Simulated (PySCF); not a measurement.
Compound: Cu(py)(SeMe), C₆H₈CuNSe (singlet state).
Cartesian coordinates in Å at the PBE0-D3(BJ)/def2-SVP level; atoms count from 1:
```xyz
17
C6H8CuNSe angstrom
Cu     0.0853   -0.4467   -1.5222
N      0.1537   -0.4849    0.4156
C     -0.8271   -1.0706    1.1179
C     -0.8249   -1.1167    2.5066
C      0.2339   -0.5300    3.1953
C      1.2519    0.0789    2.4659
C      1.1740    0.0779    1.0783
H     -1.6382   -1.5165    0.5372
H     -1.6451   -1.6065    3.0343
H      0.2652   -0.5480    4.2872
H      2.1025    0.5508    2.9606
H      1.9530    0.5402    0.4670
Se     0.0309   -0.4865   -3.7696
C     -0.5086    1.3736   -4.1127
H     -1.5007    1.5885   -3.6931
H     -0.5551    1.5092   -5.2027
H      0.2209    2.0867   -3.7053
```

The calculation used TDDFT CAM-B3LYP/def2-SVPD, vertical, gas phase, core orbitals frozen in the response (PySCF). The CAM-B3LYP/def2-SVPD calculation is non-relativistic and has no spin–orbit coupling, an omission that weighs most on selenium.

Transition dipole moments from the ground state, in atomic units and in the frame of the coordinates above (overall signs are arbitrary), for the states with f of 0.002 or more among the lowest 10:

```tsv
state	E (eV)	μx	μy	μz
S1	2.951	-0.006	-0.017	0.220
S4	3.923	-0.423	-0.108	-0.038
S5	4.141	-0.386	-0.117	0.071
S7	4.505	0.037	-0.050	0.347
S8	4.720	0.066	-0.161	0.273
S9	4.733	-0.026	0.122	-0.512
S10	4.737	0.067	0.013	0.123
```

What oscillator strength does each state have?

f = (2/3) ΔE |μ|² with ΔE in hartree (27.2114 eV).

```tsv
state	|μ|² (au)	|μ| (D)	f
S1	0.049	0.56	0.004
S4	0.192	1.12	0.018
S5	0.167	1.04	0.017
S7	0.124	0.90	0.014
S8	0.105	0.82	0.012
S9	0.278	1.34	0.032
S10	0.020	0.36	0.002
```

What angle do the transition dipoles of S4 and S7 make?

|cos θ| = |μa·μb| / (|μa| |μb|) = 0.15, so θ ≈ 81° (taken between 0 and 90°, since the signs are arbitrary).

How is the summed strength of these states shared among x, y and z?

(2/3) Σ ΔE μα² gives 0.034 for x, 0.008 for y and 0.058 for z, 0.099 in all.

Hardware: 2 threads, AMD EPYC 9R45 (x86_64), no GPU, on a shared host. Cost: 72 s wall, 2.7 min CPU (with the writing of density and orbital grids), 1.9 GiB resident at most.
